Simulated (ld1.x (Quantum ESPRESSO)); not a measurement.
# Cutoff test, Ce (Z = 58), TM

Ce (Z = 58), norm-conserving Troullier–Martins (Kleinman–Bylander form), made with ld1.x (Quantum ESPRESSO) 7.5 (LDA (PZ), scalar-relativistic). Core [Kr] 4d10, reference 4f0 5s2 5p6 5d2 6s2 6p0. Waves: 5p (bound): rc 1.65 bohr; 5d (bound): rc 2.60 bohr; 4f (bound, empty): rc 1.10 bohr; 5s (bound): rc 1.95 bohr. Local part: the s channel. Core correction: none.

Occupied shells without a wave of their own: 6s. They enter only through the test configuration that unscreens the potential.

The pseudo-atom Hamiltonian at the reference potential is diagonalised in spherical Bessel functions j_l(qr) that vanish at 20 bohr, with q² up to the cutoff. All-electron valence levels (Ry): 5p -1.9019, 6p -0.1084, 5d -0.3078, 4f -0.8605, 5s -3.2378, 6s -0.3049.

Question: How do the lowest levels (Ry) of each channel move with the cutoff, and are there ghosts?

Answer:

```
cutoff (Ry)     p #1     p #2     d #1    d #2     f #1    f #2     s #1     s #2  Σ f·Δε (mRy)
          8  -1.8120  -0.1019  -0.2755  0.0457   0.0966  0.1990  -3.0167  -0.2975        1103.5
         12  -1.8192  -0.1034  -0.3044  0.0441   0.0965  0.1985  -3.1558  -0.3104         698.4
         15  -1.8401  -0.1044  -0.3071  0.0440   0.0965  0.1983  -3.1980  -0.3172         469.2
         21  -1.8779  -0.1072  -0.3078  0.0439   0.0965  0.1982  -3.2224  -0.3244         178.2
         25  -1.8938  -0.1087  -0.3078  0.0439   0.0965  0.1982  -3.2226  -0.3246          81.5
         35  -1.8993  -0.1094  -0.3078  0.0439   0.0965  0.1982  -3.2325  -0.3251          28.3
         45  -1.9001  -0.1094  -0.3078  0.0439   0.0965  0.1981  -3.2370  -0.3258          13.1
         50  -1.9007  -0.1094  -0.3078  0.0439   0.0965  0.1981  -3.2372  -0.3259           8.6
         60  -1.9016  -0.1095  -0.3078  0.0439   0.0965  0.1979  -3.2373  -0.3259           2.9
         70  -1.9018  -0.1095  -0.3078  0.0439   0.0965  0.1976  -3.2376  -0.3259           0.9
         90  -1.9019  -0.1096  -0.3078  0.0439   0.0964  0.1961  -3.2378  -0.3260           0.4
        400  -1.9019  -0.1096  -0.3078  0.0439  -0.8603  0.0968  -3.2378  -0.3260           0.0
```

Result: no extra level below or beside the all-electron valence levels (p, d, f, s tested); 10 mRy is reached at 50 Ry and 1 mRy at 70 Ry.

The cutoffs count occupied waves only; the empty 4f level needs 230 Ry at the loose tolerance. The potential misses its own reference levels by up to 0.3 eV. 2 of 9 tests not solved or not reliable.

Time and hardware: the calculation behind this took 3.6 s on one thread (processor not recorded).
